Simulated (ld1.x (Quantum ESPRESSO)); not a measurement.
What one change does to a pseudopotential (Pu, TM)

```
Element                 : Pu (Z = 94)
Generator               : ld1.x (Quantum ESPRESSO) 7.5
Type                    : norm-conserving Troullier–Martins (Kleinman–Bylander form)
Functional              : BLYP
Relativity              : scalar-relativistic
Frozen core             : [Rn]
Valence charge          : 8
Reference configuration : 5f6 6d0 7s1 7p1
Partial waves           : 7p (bound): rc 4.20 bohr; 6d (bound, empty): rc 2.75 bohr; 5f (bound): rc 1.85 bohr; 7s (bound): rc 2.85 bohr
Local potential         : the s channel
Core correction         : Bessel-smoothed model core inside 1.70 bohr
```

All-electron outer shells of the reference configuration (BLYP, scalar-relativistic, ld1.x):

```
shell  level (eV)  outermost node (bohr)  outermost maximum (bohr)
   6s      -50.39                   0.75                      1.29
   6p      -23.72                   0.85                      1.56
   7s       -4.74                   1.69                      3.38
   5f       -3.26                   0.42                      0.99
   6d       -2.36                   1.03                      2.42
   7p       -1.52                   2.17                      4.99
```

Change: functional PBEsol.

Cutoffs: the cutoffs (Ry, on a coarse ladder) from which the occupation-weighted sum of valence levels, in a spherical-Bessel basis at the reference potential, stays within 10 and 1 mRy of its value at 400 Ry; they do not see the model core or the augmentation charge, which bear on the density cutoff. Errors are all-electron minus pseudo energies relative to the spin-unpolarised reference configuration.

Question: How do hardness, ghosts and transferability respond?

Answer: The potential gets neither clearly harder nor softer (90 Ry and 110 Ry → 90 Ry and 110 Ry); of the 7 tests that both files solve, the error grows in 5 and shrinks in 0 by more than 15 % and 0.3 meV (median size 12.4 → 18.2 meV); neither file shows a bound ghost.

| quantity | base | changed |
| --- | --- | --- |
| cutoff, loose | 90 Ry | 90 Ry |
| cutoff, tight | 110 Ry | 110 Ry |
| bound ghosts | none | none |
| error for 5f6 6d0 7s2 7p0, meV [ΔE -3.05 → -3.04 eV] | -3.7 | -7.2 |
| error for 5f6 6d0 7s1 7p0, meV [ΔE 3.25 → 3.31 eV] | -4.0 | -5.4 |
| error for 5f6 6d0 7s0 7p0, meV [ΔE 15.08 → 14.96 eV] | -35 | -47 |
| error for 5f6 6d0 7s0 7p2, meV [ΔE 3.38 → 3.24 eV] | -12 | -18 |
| error for 5f6 6d0 7s1.5 7p0, meV [ΔE -0.55 → -0.50 eV] | -2.7 | -5.3 |
| error for 5f7 6d0 7s0 7p0, meV [ΔE 5.55 → 5.33 eV] | -553 | -604 |
| error for 5f5 6d1 7s1 7p0, meV [ΔE 5.53 → 5.74 eV] | -404 | -398 |
| s: phases at 4.54 bohr within 0.05 rad from the reference energy up to (Ry; the scan ends near 5) | 0.7 | 0.6 |
| p: phases at 4.54 bohr within 0.05 rad from the reference energy up to (Ry; the scan ends near 5) | 0.9 | 0.9 |
| d: phases at 4.54 bohr within 0.05 rad from the reference energy up to (Ry; the scan ends near 5) | 0.7 | 0.7 |
| f: phases at 4.54 bohr within 0.05 rad from the reference energy up to (Ry; the scan ends near 5) | 0.3 | 0.3 |

Time and hardware: of two timed runs behind this, the shorter took 2.7 s of wall time and the longer 2.8 s, on one thread (processor not recorded).
